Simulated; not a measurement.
All-electron atom: Be I in 1s1 2s2 2p1 (not the ground configuration). Calculated with a radial shooting solver on a logarithmic mesh with Libxc functionals: Dirac Kohn-Sham, HCTH/407, spin-unpolarised, spherical densities, point nucleus; open shells fill j = l - 1/2 first.

Unscreened Slater integrals over Kohn-Sham orbitals (eV). Large and small components are both included. Empty in this configuration: 2p3/2.

integral,value
"F0(2p1/2,2p1/2)",11.169
"F0(2p1/2,2s1/2)",11.387
"G1(2p1/2,2s1/2)",6.9932
"F0(2p1/2,1s1/2)",16.034
"G1(2p1/2,1s1/2)",1.6105
"F0(2p1/2,2p3/2)",11.167
"G2(2p1/2,2p3/2)",5.0563
"F0(2s1/2,2s1/2)",11.677
"F0(2s1/2,1s1/2)",16.463
"G0(2s1/2,1s1/2)",1.1702
"F0(2s1/2,2p3/2)",11.385
"G1(2s1/2,2p3/2)",6.9924
"F0(1s1/2,1s1/2)",66.251
"F0(1s1/2,2p3/2)",16.028
"G1(1s1/2,2p3/2)",1.6093
"F0(2p3/2,2p3/2)",11.165
"F2(2p3/2,2p3/2)",5.0559

Run time: the run behind this took 0.06 s on one thread (processor not recorded).
